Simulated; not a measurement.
`CC1BC[SiH2]1` + H₂ → `B1C[SiH2]C1` + CH₄ at 400 K and 1 bar (hydrogenolysis of a C–C bond).

Gas-phase electronic energies from the program, PBE0-D4/def2-TZVP geometries. CCSD(T)/CBS is the MP2 limit (def2-TZVPP, def2-QZVPP) plus CCSD(T) − MP2 in def2-TZVPP, frozen cores. This one scheme is used for every species.

| species | CCSD(T)/CBS energy (Eh) | H − E (kJ/mol) | S (J/(mol·K)) |
| --- | --- | --- | --- |
| `CC1BC[SiH2]1` | -433.43440 | 324.3 | 366.6 |
| H₂ | -1.17544 | 38.0 | 139.0 |
| `B1C[SiH2]C1` | -394.17615 | 243.4 | 325.4 |
| CH₄ | -40.46206 | 131.3 | 197.2 |

H − E and S are ideal-gas, rigid-rotor, harmonic terms from PBE0-D4/def2-TZVP, for one conformer and one mirror image of each species. For small species the MP2-based limit differs from directly extrapolated CCSD(T) by up to some mEh (0.8 for H₂); such offsets cancel only in part. 1 Eh = 2625.50 kJ/mol, R = 8.31446 J/(mol·K).

**Question.** By hand: ΔE, ΔH, ΔS and ΔG.

**Answer.** ΔE = (-394.17615) + (-40.46206) − (-433.43440) − (-1.17544) = -0.02837 Eh = -74.5 kJ/mol. Δ(H − E) = 243.4 + 131.3 − 324.3 − 38.0 = 12.4, so ΔH = -62.1 kJ/mol. ΔS = 325.4 + 197.2 − 366.6 − 139.0 = 17.0 J/(mol·K). ΔG = -62.1 − 400 × (17.0)/1000 = -68.9 kJ/mol.

**Question.** By hand: the equilibrium constant, and the temperature at which ΔG would vanish if ΔH and ΔS stayed fixed.

**Answer.** log₁₀ K = −ΔG/(RT ln 10) = 9.0. ΔH and −TΔS have one sign here, so there is no such temperature.

ΔH outweighs TΔS. A doubt of 5 kJ/mol in ΔE shifts log₁₀ K by 0.7 here. Other conformers and mirror images would add mixing entropy, several J/(mol·K) or more a flexible species. These are equilibria of isolated gas molecules and say nothing of rates. Largest T1 diagnostic: 0.012 (customary marks: 0.02 for closed shells, 0.045 for open ones).

Wall times of runs on species here (2 to 14 atoms): PBE0-D4/def2-TZVPP single point (4 runs), 0.05 to 6 s each; PBE0-D4/def2-TZVP relaxation (4 runs), 0.15 to 42 s each; MP2/def2-QZVPP single point (2 runs), 39 to 54 s each; CCSD(T)/def2-TZVPP single point (4 runs), 0.1 s to 9.8 min each. They ran on 2 to 4 threads of Arm Neoverse V1 or Arm Neoverse V2 (where recorded). Some hosts were shared, and the program was a development build.
